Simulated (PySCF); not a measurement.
C₆ coefficients of unlike pairs at UHF

Calculated with PySCF 2.14 from the dipole response of each species, C₆(A,B) = (3/π) ∫ α_A(iu) α_B(iu) du, in atomic units, from isotropic polarisabilities. For ions this is the dispersion term alone; charge-induced terms of lower order in 1/R come first.

| species | configuration | basis | relativity | α (bohr³) | C₆ (like pair) |
| --- | --- | --- | --- | --- | --- |
| C | [He] 2s2 2p2 (3P) | x2c-QZVPPall with one added diffuse shell each of s, p, d, f type (8s5p4d3f1g) | spin-free X2C | 11.95 | 46.24 |
| Te³⁺ | [Kr] 4d10 5s2 5p1 (2P) | x2c-QZVPPall with one added diffuse shell each of s, p, d, f type (14s10p8d5f1g) | spin-free X2C | 11.38 | 61.31 |
| Ge²⁺ | [Ar] 3d10 4s2 (1S) | aug-cc-pwCVTZ-PP with ECP10MDF (8s7p6d4f1g) | core potential | 12.00 | 48.45 |
| Rn²⁺ | [Xe] 4f14 5d10 6s2 6p4 (3P) | aug-cc-pVQZ-PP with one added diffuse shell each of s, p, d, f, g type with ECP60MDF (8s8p6d4f3g) | core potential | 15.23 | 128.2 |

Problem. Estimate C₆ for Rn²⁺ with C.

Solution. The integral gives 74.80. The combination rule 2 C_A C_B / (C_A α_B/α_A + C_B α_A/α_B) gives 74.32 and the geometric mean 76.99.

No spin-orbit coupling is included, so Rn²⁺, close to jj coupling, stand for model states.

The other pairs:

```tsv
pair	C₆
Rn²⁺, Ge²⁺	76.94
Ge²⁺, Te³⁺	53.75
Te³⁺, C	52.16
Ge²⁺, C	47.20
Rn²⁺, Te³⁺	88.44
```
